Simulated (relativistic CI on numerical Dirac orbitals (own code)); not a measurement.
# What each ingredient does to the levels of Lr51+

Base calculation: Dirac-Coulomb-Breit CI, KLI orbitals optimised for each configuration, model QED (radiative potential, 1s self-energy scaled to tabulated hydrogen-like ionisation energies), unscaled Slater integrals.

CI space (outside the closed core [Ar] 3d10): 4s²4p⁶4d¹⁰4f⁶, 4s²4p⁶4d⁹4f⁷, 4s²4p⁶4d¹⁰4f⁵5s, 4s²4p⁵4d¹⁰4f⁷, 4s²4p⁶4d¹⁰4f⁵5p, 4s²4p⁶4d¹⁰4f⁴5s², 4s4p⁶4d¹⁰4f⁷, 4p⁶4d¹⁰4f⁸, 4s²4p⁶4d¹⁰4f⁵6s, 4s²4p⁵4d¹⁰4f⁵5s², 4s²4p⁶4d¹⁰4f⁵7s. Levels of other configurations are missing.

Variants: (1) only the first configuration. Shifts of the energy above 4s²4p⁶4d¹⁰4f⁶ ³P0, in cm⁻¹, for the lowest level and the first level of each name with at least 55 % of one term (blank where a level changes its place among those of its configuration and J or its character, or is not in the variant):

| Level | Base | Δ(1) |
| --- | --- | --- |
| 4s²4p⁶4d¹⁰4f⁶ ³P0 | 0 | 0 |
| 4s²4p⁶4d¹⁰4f⁶ ⁷F0 | 371661 | -241 |
| 4s²4p⁶4d¹⁰4f⁶ ⁵D0 | 550419 | +1434 |
| 4s²4p⁶4d¹⁰4f⁶ ³O11 | 664558 | -1756 |

At this charge energies of transitions that change n are usually good to better than 1 %, and those within a shell (Δn = 0) to a few per cent.

Ionisation energy from the two ground configurations alone: base 2860.69 eV. The NIST ASD value (theoretical) is 2780 eV. The gap of more than 2 % comes from missing correlation, or from a tabulated value that is itself an estimate.

LS names give the leading component of a level, which can be under half, so a name can repeat, a term be missing and a line seem to break the LS rules.

Time and hardware: of two timed runs behind this, the shorter took 0.55 s of wall time and the longer 25 s, on one thread (processor not recorded).
